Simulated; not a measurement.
All-electron atom: He II in 2p1 (not the ground configuration).

All-electron calculation, non-relativistic Kohn-Sham, XLYP, spin-unpolarised, spherical densities, point nucleus; without spin polarisation the odd electron is poorly described. Program: a radial shooting solver on a logarithmic mesh with Libxc functionals.

Energy parts (hartree):
| part | energy |
|---|---|
| total | -0.48013 |
| kinetic | 0.47171 |
| electron-nucleus | -0.97112 |
| Hartree | 0.17575 |
| exchange-correlation | -0.15648 |

Orbitals (lengths in bohr, moments of r in powers of bohr):
orbital	occ.	eigenvalue (hartree)	<1/r>	<r>	<r^2>
2p	1	-0.34602	0.4856	2.590	8.112

The highest occupied level is 2p at -9.416 eV. Virial ratio -V/T = 2.01785. The density falls to 0.001 e/bohr^3 at r = 3.65 bohr. Summed over all electrons, <r^2> = 8.112 bohr^2, which gives a Langevin (diamagnetic) susceptibility term of -6.42 x 10^-6 cm^3/mol.

The calculation behind this took 0.05 s of wall time on one thread of Arm Neoverse N1. The host was shared with other jobs.
